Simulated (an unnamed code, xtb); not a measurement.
One start relaxed at several levels (xtb for GFN2-xTB, else the unnamed code in def2-TZVP; the unnamed code runs restricted): CH6Cl2Si2 (intended: SMILES [SiH3][SiH2]C(Cl)Cl), every atom displaced at random, sigma 0.10 A.

```xyz
11

Si     0.3656    -1.1968     1.3000
Si     0.1107    -0.3833    -0.7046
C     -0.5739     1.4877    -0.8007
Cl    -1.6826     1.8818     0.1846
Cl     1.2344     2.2986    -0.4458
H      1.6303    -0.6731     1.6723
H      0.4431    -2.6574     1.2776
H     -0.6976    -0.8297     2.1914
H     -1.1844    -0.9674    -1.2251
H      0.9750    -0.6972    -1.6706
H     -0.6206     1.7370    -1.7791
```
Charge 0, spin multiplicity 1.

Bonds are judged by distance (1.2 times the sum of covalent radii, 1.32 for bridging hydrogen, 1.5 where pieces are held stiffly; atoms across a flat four-ring of two O, N, S or halogen bridges, and doubly bridged s-block atoms, are not joined).

```
level                                                   first stationary point  lowering from it (kcal/mol)  final structure  point group  C–Cl bonds (Å)  C–Si bonds (Å)  Si–Si bonds (Å)  lowest mode (cm⁻¹)  rough cost (core-s, shared machine)
--------  --------------------------------------------------------------------  ---------------------------  ---------------  -----------  --------------  --------------  ---------------  ------------------  -----------------------------------
GFN2-xTB  very flat minimum (lowest mode 6 cm⁻¹; its symmetry is not resolved)                          0.0       same bonds           Cs           1.778           1.934            2.316                   6                                    -
PBE                                                                    minimum                          0.0       same bonds           Cs           1.797           1.917            2.350                  34                                  400
PBE0                                                                   minimum                          0.0       same bonds           Cs               ?               ?                ?                  35                                  800
```

Estimate the withheld PBE0 entries.


- PBE0, C–Cl bonds (Å): 1.777
- PBE0, C–Si bonds (Å): 1.906
- PBE0, Si–Si bonds (Å): 2.342
